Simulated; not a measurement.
The gradient vanishes at this geometry of Al(Me)Cl.

```xyz
6

Al    -0.8404    -0.8794     0.0000
C      0.8357     0.1414     0.0000
H      1.7394     0.7428     0.0000
H      1.0393    -0.9367     0.0000
H     -0.0657     0.7753     0.0000
Cl    -2.7084     0.1566     0.0000
```
Charge 0, spin multiplicity 2.

### Question
Is this stationary point a minimum or a saddle point for PBE/def2-TZVP, unrestricted as run? Give the evidence from the Hessian.

### Answer
Saddle of order 2, 1297i, 252i cm⁻¹. Modes (cm⁻¹): 1297i, 252i, 180, 308, 458, 619 (the lowest ones). The lowest imaginary mode moves mainly H4, H5. Stepping along it and relaxing lowers the energy by 54.6 kcal/mol: the bonds are kept (that point against this one: sorted bond angles differing by up to 65°), and the point group is then Cs (minimum). At the final point <S²> = 0.75.
